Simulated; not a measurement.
Consider the redistribution: `C[NH][AlH][SiH3]` + `CC[BH][SnH3]` → `[SiH3][AlH][SnH3]` + `CCBNC`.

Program: an electronic-structure code. Geometries: PBE0-D4/def2-TZVP. ΔE: electronic, gas phase. CCSD(T)/CBS is the MP2 limit (def2-TZVPP, def2-QZVPP) plus CCSD(T) − MP2 in def2-TZVPP, frozen cores. Elements past krypton have def2 core potentials. For Sn outer-core shells are correlated without core-valence functions, which leaves a few kJ/mol of doubt a bond. Each species was taken in one conformer, which may not be the lowest.

`C[NH][AlH][SiH3]`:

Z-matrix (Å, degrees):
```
C
N 1 1.447
H 1 1.096 2 112.3
H 1 1.096 2 112.3 3 121.5
H 1 1.092 2 109.9 3 -119.3
Al 2 1.770 1 129.7 3 119.3
H 2 1.010 1 111.7 3 -60.7
Si 6 2.452 2 118.9 1 -0.0
H 6 1.588 2 116.2 1 180.0
H 8 1.492 6 113.2 2 -0.3
H 8 1.492 6 111.3 2 120.3
H 8 1.492 6 111.3 2 -120.9
```

`CC[BH][SnH3]`:

Cartesian coordinates in Å:
```
C -0.957 -0.385 -1.997
C -0.493 0.322 -0.729
B 0.569 -0.372 0.155
Sn 0.942 0.237 2.293
H -1.559 -1.264 -1.754
H -1.568 0.266 -2.628
H -0.106 -0.728 -2.590
H -1.335 0.728 -0.159
H 0.086 1.232 -1.000
H 1.278 -1.217 -0.319
H 0.575 -1.048 3.364
H -0.011 1.575 2.782
H 2.578 0.653 2.582
```

`[SiH3][AlH][SnH3]`:

Cartesian coordinates in Å:
```
Si 1.545 -1.175 1.125
Al 0.358 -0.439 -0.895
Sn -1.635 1.315 -0.693
H 2.133 0.004 1.825
H 2.643 -2.149 0.870
H 0.583 -1.808 2.074
H 0.748 -0.984 -2.337
H -3.104 0.691 -1.316
H -1.957 1.795 0.918
H -1.314 2.750 -1.572
```

`CCBNC`:

```xyz
15

C     1.921   -0.424   -0.706
C     1.176   -0.931    0.521
B    -0.283   -0.386    0.747
N    -0.878    0.511   -0.131
C    -2.201    1.077   -0.032
H     2.041    0.664   -0.682
H     2.923   -0.853   -0.788
H     1.390   -0.675   -1.630
H     1.756   -0.715    1.429
H     1.121   -2.028    0.502
H    -0.931   -0.736    1.699
H    -0.359    0.823   -0.938
H    -2.686    0.691    0.865
H    -2.170    2.169    0.039
H    -2.821    0.812   -0.895
```

| species | HF/def2-QZVPP energy (Eh) |
| --- | --- |
| `C[NH][AlH][SiH3]` | -627.91788 |
| `CC[BH][SnH3]` | -319.00945 |
| `[SiH3][AlH][SnH3]` | -748.28057 |
| `CCBNC` | -198.68681 |

Work out ΔE.

ΔE = (-748.28057) + (-198.68681) − (-627.91788) − (-319.00945) = -0.04005 Eh = -105.2 kJ/mol. CCSD(T)/CBS gives -104.7 kJ/mol.

Largest T1 diagnostic among the species: 0.014.

Wall-clock times of runs on species here (10 to 15 atoms): PBE0-D4/def2-TZVPP single point (4 runs), 2.4 to 4.3 s each; MP2/def2-QZVPP single point (4 runs), 15 to 32 s each; PBE0-D4/def2-TZVP relaxation (4 runs), 23 to 68 s each; PBE0-D4/def2-TZVP vibrational analysis (2 runs), 2.3 to 2.8 min each; CCSD(T)/def2-TZVPP single point (4 runs), 64 s to 14 min each. They ran on 2 to 4 threads of various Arm Neoverse and Intel Xeon processors. The hosts were shared, so the times are rough. The program was a development build.
